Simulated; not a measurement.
These are the eigenvalues of the occupied orbitals of an atom or ion with whole-number occupations (eV). Method: Dirac Kohn-Sham, exchange-only B88, spin-unpolarised, spherical densities, point nucleus; computed with a radial shooting solver on a logarithmic mesh with Libxc functionals.

1s1/2: -165964.7
2s1/2: -32849.92
2p1/2: -31776.86
2p3/2: -23778.54
3s1/2: -8659.729
3p1/2: -8180.413
3p3/2: -6270.109
3d3/2: -5571.970
3d5/2: -5225.171
4s1/2: -2395.865
4p1/2: -2173.055
4p3/2: -1641.096
4d3/2: -1307.472
4d5/2: -1217.202
4f5/2: -777.9079
4f7/2: -752.0070
5s1/2: -589.1402
5p1/2: -494.5082
5p3/2: -349.3718
5d3/2: -215.4193
5d5/2: -194.4228
6s1/2: -101.0504
6p1/2: -70.4759
6p3/2: -44.7283
5f5/2: -41.9538
5f7/2: -38.2267
7s1/2: -13.8840
6d3/2: -12.8909
6d5/2: -11.1833

Which element is it, and in what charge state? The configuration may be excited. Open shells, if any, are shared by 2j + 1.

Answer. Z = 106, seaborgium, charge +1: Sg+ in [Hg] 5f14 6p5 6d4 7s2. The list shows which subshells hold electrons but not how many an open one holds; the 1s level, -6099.1 hartree, gives Z - s = 110.4 by -(Z - s)^2/2, which with screening and relativity narrows Z to a few neighbours, and the depths of the outer levels then fix element, charge and occupations together.

Cost: the run behind this took 0.18 s of wall time on one thread (processor not recorded).
